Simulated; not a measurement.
The multiplicity was assumed; other spin states weren't computed. def2 core potentials replace the inner electrons of Ta. The geometry has D6h symmetry (within 0.05 Å) and had no frequency check at the DFT level, so a distortion to lower symmetry isn't ruled out.

Cartesian coordinates (Å):
```xyz
13

Ta     0.0000     0.0000     0.0000
Si     2.4172    -0.0026     1.1979
Si     1.2097     2.0898     1.2024
Si    -1.2059     2.0911     1.2051
Si    -2.4139    -0.0009     1.2036
Si    -1.2071    -2.0940     1.1990
Si     1.2086    -2.0943     1.1962
Si     2.4147     0.0013    -1.2035
Si     1.2070     2.0932    -1.1990
Si    -1.2088     2.0943    -1.1963
Si    -2.4172     0.0025    -1.1977
Si    -1.2101    -2.0900    -1.2025
Si     1.2057    -2.0901    -1.2052
```
Charge 0, spin multiplicity 2.

Task: What highest occupied spin orbital, dipole moment and total energy does PBE0-D3(BJ)/def2-TZVP // r2SCAN-D4/def2-SVP give?

Result: 
The highest occupied spin orbital comes out as -6.43 eV, the dipole moment comes out as 0.00 D and the total energy is -3529.7494 Ha.
